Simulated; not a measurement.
Results of a calculation; reference values are marked as such.
Rg, configuration [Rn] 5f14 6d10 7s1 (a chosen configuration; the ground configuration is not known).

Code: a radial shooting solver on a logarithmic mesh with Libxc functionals. Model: Dirac Kohn-Sham, PBE, spin-unpolarised, spherical densities, point nucleus.

Energy parts (Ry):
part                        energy
total                  -92693.0779
kinetic                134085.8405
electron-nucleus      -258513.7314
Hartree                 33121.3445
exchange-correlation    -1386.5314

Orbitals (lengths in bohr, moments of r in powers of bohr):
orbital  occ.  eigenvalue (Ry)   <1/r>
1s1/2       2        -13829.64   187.5
2s1/2       2        -2797.589   49.94
2p1/2       2        -2707.878   49.51
2p3/2       4        -1946.706   28.44
3s1/2       2        -746.3869   17.40
3p1/2       2        -706.8587   17.19
3p3/2       4        -523.1183   11.57
3d3/2       4        -467.7984   11.47
3d5/2       6        -436.2542   10.64
4s1/2       2        -211.4783   7.361
4p1/2       2        -193.0058   7.208
4p3/2       4        -140.8758   5.302
4d3/2       4        -114.0647   5.134
4d5/2       6        -105.6223   4.836
4f5/2       6        -70.41440   4.621
4f7/2       8        -67.94157   4.510
5s1/2       2        -53.90408   3.379
5p1/2       2        -45.87520   3.250
5p3/2       4        -31.09405   2.513
5d3/2       4        -19.94737   2.308
5d5/2       6        -17.85881   2.185
5f5/2       6         -4.80452   1.800
5f7/2       8         -4.37710   1.753
6s1/2       2         -9.28040   1.484
6p1/2       2         -6.48885   1.359
6p3/2       4         -3.53437   1.036
6d3/2       4         -0.59789  0.7429
6d5/2       6         -0.39815  0.6738
7s1/2       1         -0.62868  0.5027
7p1/2       0         -0.17381  0.3620

The highest occupied level is 6d5/2 at -5.417 eV. Summed over all electrons, <r^2> = 78.82 bohr^2, which gives a Langevin (diamagnetic) susceptibility term of -62.4 x 10^-6 cm^3/mol.

Time and hardware: the run behind this took 0.29 s (wall time) on one thread (processor not recorded).
